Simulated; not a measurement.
Calculated with an electronic-structure code (gas phase, PBE0-D4/def2-TZVP geometries, no zero-point term in ΔE). CCSD(T)/CBS is the MP2 limit (def2-TZVPP, def2-QZVPP) plus CCSD(T) − MP2 in def2-TZVPP, frozen cores. Double bonds are as drawn, so ΔE can hold a change between cis and trans. Functionals use def2-TZVPP. B3LYP here is the variant with VWN-RPA as its local correlation; programs differ in this. HSE06 is defined as in plane-wave codes. Elements past krypton have def2 core potentials. For I outer-core shells are correlated without core-valence functions, which leaves a few kJ/mol of doubt a bond. One conformer a species, not always the lowest.

Reaction (formal exchange of groups at the Si–I bond): `C=C[SiH2]I` + `N/C(F)=C\O` → `C=C[SiH2]N` + `O/C=C(/F)I`

```json
{"level": "PBE-D4", "ΔE (kJ/mol)": "65.2", "difference from CCSD(T)/CBS": "4.2"}
{"level": "revPBE-D4", "ΔE (kJ/mol)": "61.4", "difference from CCSD(T)/CBS": "0.4"}
{"level": "r2SCAN-D4", "ΔE (kJ/mol)": "64.0", "difference from CCSD(T)/CBS": "3.0"}
{"level": "B3LYP-D4", "ΔE (kJ/mol)": "61.2", "difference from CCSD(T)/CBS": "0.2"}
{"level": "PBE", "ΔE (kJ/mol)": "66.9", "difference from CCSD(T)/CBS": "5.9"}
{"level": "r2SCAN", "ΔE (kJ/mol)": "64.3", "difference from CCSD(T)/CBS": "3.3"}
{"level": "PBE0", "ΔE (kJ/mol)": "73.4", "difference from CCSD(T)/CBS": "12.4"}
{"level": "B3LYP", "ΔE (kJ/mol)": "64.1", "difference from CCSD(T)/CBS": "3.1"}
{"level": "r2SCAN0", "ΔE (kJ/mol)": "71.3", "difference from CCSD(T)/CBS": "10.3"}
{"level": "HSE06", "ΔE (kJ/mol)": "73.4", "difference from CCSD(T)/CBS": "12.4"}
{"level": "MP2/def2-SVP", "ΔE (kJ/mol)": "89.5", "difference from CCSD(T)/CBS": "28.5"}
{"level": "CCSD/def2-SVP", "ΔE (kJ/mol)": "93.3", "difference from CCSD(T)/CBS": "32.3"}
{"level": "CCSD(T)/def2-TZVPP", "ΔE (kJ/mol)": "60.3", "difference from CCSD(T)/CBS": "-0.7"}
{"level": "SCS-MP2/def2-QZVPP", "ΔE (kJ/mol)": "58.4", "difference from CCSD(T)/CBS": "-2.6"}
{"level": "MP2/CBS(def2)", "ΔE (kJ/mol)": "60.3", "difference from CCSD(T)/CBS": "-0.7"}
{"level": "CCSD/CBS(def2)", "ΔE (kJ/mol)": "64.2", "difference from CCSD(T)/CBS": "3.2"}
{"level": "CCSD(T)/CBS", "ΔE (kJ/mol)": "61.0", "difference from CCSD(T)/CBS": "0"}
```

Largest T1 diagnostic among the species: 0.012.

From BLYP to BHLYP (50 % exact exchange), in def2-TZVPP and without D4, ΔE moves by +12.3 kJ/mol. In def2-TZVPP, CCSD(T) changes the Hartree–Fock value by −20.1 kJ/mol (the triples alone add −3.2 kJ/mol) and MP2 changes it by −20.8 kJ/mol.

CCSD(T)/CBS has its own doubt, a few kJ/mol and more with outer-core shells, so smaller differences from it don't rank the levels.

Wall times of runs on species here (7 to 11 atoms): revPBE-D4/def2-TZVPP single point (4 runs), 1.6 to 4.7 s each; PBE0-D4/def2-TZVPP single point (4 runs), 2.3 to 6.5 s each; r2SCAN-D4/def2-TZVPP single point (4 runs), 4 to 12 s each; CCSD(T)/def2-SVP single point (4 runs), 4.4 to 8 s each; PBE0-D4/def2-TZVP relaxation (4 runs), 24 to 64 s each; CCSD(T)/def2-TZVPP single point (4 runs), 2.1 to 3.6 min each. They ran on 2 to 4 threads of Arm Neoverse V1 or Arm Neoverse V2 (where recorded). Some hosts were shared, so the times are rough. The program was a development build.
